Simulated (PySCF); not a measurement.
Isomers of C6H14N2, one GFN2-xTB conformer each. Single-point energies are computed at PBE0/pcSseg-1 (PySCF, gas phase, no added dispersion term), electronic only.

```json
{"SMILES": "C=CN(CCC)NC", "GFN2-xTB relative energy (kcal/mol)": "24.0"}
{"SMILES": "C=CCN(N)C(C)C", "GFN2-xTB relative energy (kcal/mol)": "34.2"}
{"SMILES": "C=CN(N)C(C)(C)C", "GFN2-xTB relative energy (kcal/mol)": "24.0"}
{"SMILES": "CC(C)N1CCCN1", "GFN2-xTB relative energy (kcal/mol)": "2.4"}
{"SMILES": "C=CCNN(C)CC", "GFN2-xTB relative energy (kcal/mol)": "34.1"}
{"SMILES": "CNN1CCCCC1", "GFN2-xTB relative energy (kcal/mol)": "0.0"}
{"SMILES": "CCN(C)NC1CC1", "GFN2-xTB relative energy (kcal/mol)": "25.4"}
{"SMILES": "C/C=C(\\CN)CCN", "GFN2-xTB relative energy (kcal/mol)": "24.3"}
```

Conformers: `[CH2:1]=[CH:2][N:3]([CH2:4][CH2:5][CH3:6])[NH:7][CH3:8]` with C1–C2–N3–C4 159°, C2–N3–C4–C5 -74°, N3–C4–C5–C6 -178°, C2–N3–N7–C8 -91°; `[CH2:1]=[CH:2][CH2:3][N:4]([NH2:5])[CH:6]([CH3:7])[CH3:8]` with C1–C2–C3–N4 19°, C2–C3–N4–N5 74°, C3–N4–N5–H 45° and -74°, C3–N4–C6–C7 -70°; `[CH2:1]=[CH:2][N:3]([NH2:4])[C:5]([CH3:6])([CH3:7])[CH3:8]` with C1–C2–N3–N4 -12°, C2–N3–N4–H -45° and 73°; `[CH3:1][CH:2]([CH3:3])[N:4]1[CH2:5][CH2:6][CH2:7][NH:8]1` with C1–C2–N4–C5 -170°, C2–N4–C5–C6 -103°, N4–C5–C6–C7 -12°, C5–C6–C7–N8 -6°, C6–C7–N8–N4 22°; `[CH2:1]=[CH:2][CH2:3][NH:4][N:5]([CH3:6])[CH2:7][CH3:8]` with C1–C2–C3–N4 -130°, C2–C3–N4–N5 -179°, C3–N4–N5–C6 -146°, N4–N5–C7–C8 -165°; `[CH3:1][NH:2][N:3]1[CH2:4][CH2:5][CH2:6][CH2:7][CH2:8]1` with C1–N2–N3–C4 -150°, N2–N3–C4–C5 170°, N3–C4–C5–C6 59°, C4–C5–C6–C7 -56°, C5–C6–C7–C8 55°; `[CH3:1][CH2:2][N:3]([CH3:4])[NH:5][CH:6]1[CH2:7][CH2:8]1` with C1–C2–N3–C4 -74°, C2–N3–N5–C6 -153°, N3–N5–C6–C7 -170°; `[CH3:1]/[CH:2]=[C:3](\[CH2:4][NH2:5])[CH2:6][CH2:7][NH2:8]` with C2–C3–C4–N5 -65°, C3–C4–N5–H -177° and -58°, C2–C3–C6–C7 -85°, C3–C6–C7–N8 -62°, C6–C7–N8–H -57° and 62°.

What does PBE0/pcSseg-1 give for the same structures?

```
         SMILES  PBE0/pcSseg-1 E (Eh)  PBE0/pcSseg-1 (kcal/mol)  GFN2-xTB (kcal/mol)  point group
     CNN1CCCCC1            -346.07765                       0.0                  0.0           C1
  C/C=C(\CN)CCN            -346.07695                       0.4                 24.3           C1
   CC(C)N1CCCN1            -346.07173                       3.7                  2.4           C1
C=CN(N)C(C)(C)C            -346.05785                      12.4                 24.0           C1
    C=CN(CCC)NC            -346.04821                      18.5                 24.0           C1
  C=CCN(N)C(C)C            -346.04554                      20.2                 34.2           C1
    C=CCNN(C)CC            -346.03396                      27.4                 34.1           C1
   CCN(C)NC1CC1            -346.03237                      28.4                 25.4           C1
```

Both levels put the same isomer lowest; measured from each level's own lowest isomer, the values differ by up to 23.9 kcal/mol (C/C=C(\CN)CCN: 24.3 against 0.4). As drawn, the highest has a three-membered ring, which the lowest lacks. Neighbours under 2.5 kcal/mol apart (CNN1CCCCC1 and C/C=C(\CN)CCN; C=CN(CCC)NC and C=CCN(N)C(C)C; C=CCNN(C)CC and CCN(C)NC1CC1) can change places with a better method, another conformer or zero-point energy.

Which frontier levels, dipoles and rotational constants go with these structures?

```csv
SMILES,"HOMO (eV, PBE0/pcSseg-1)",LUMO (eV),dipole (D),"A, B, C (MHz)"
CNN1CCCCC1,-6.40,1.55,1.21,"4058, 1401, 1158"
C/C=C(\CN)CCN,-6.42,0.29,1.80,"2729, 1264, 1047"
CC(C)N1CCCN1,-5.99,1.15,1.53,"3420, 1572, 1511"
C=CN(N)C(C)(C)C,-5.73,1.02,0.48,"3035, 1546, 1332"
C=CN(CCC)NC,-5.56,1.05,0.54,"3110, 1184, 948.1"
C=CCN(N)C(C)C,-6.30,0.32,1.56,"3702, 1223, 1123"
C=CCNN(C)CC,-6.43,0.39,1.32,"4754, 864.0, 786.5"
CCN(C)NC1CC1,-6.13,1.53,1.16,"5179, 1004, 913.0"
```

Cost: 8 timed runs behind this (PBE0/pcSseg-1 NMR shielding; inputs of 22 atoms) took 31 s to 2.3 min of wall time each (median 52 s), on one thread of Arm Neoverse V1 or Arm Neoverse V2 (where recorded). Some hosts were shared with other jobs.
